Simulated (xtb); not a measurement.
CH5S (SMILES C[SH2+]), charge +1, singlet, geometry from GFN2-xTB, atoms displaced at random by about 0.05 Å a coordinate.

xtb was given this input:
```
$ xtb mol.xyz --gfn 2 --chrg 1 --opt --json

# file mol.xyz
7

C      0.02435333     1.22628880    -0.04491563
S     -0.05855870    -0.64291785     0.18576012
H      1.28190704    -0.82339387    -0.27285448
H     -1.01465868     1.53453687    -0.13508923
H      0.55930128     1.62269069     0.65520725
H      0.32588244     1.46297354    -1.15525685
H     -0.53163056    -0.88840188    -1.04741709
```

Estimate the total energy at the end of the optimisation that GFN2-xTB (xtb) returns for this input.

-7.451089 Ha

Predict the HOMO-LUMO gap from GFN2-xTB.

6.48 eV
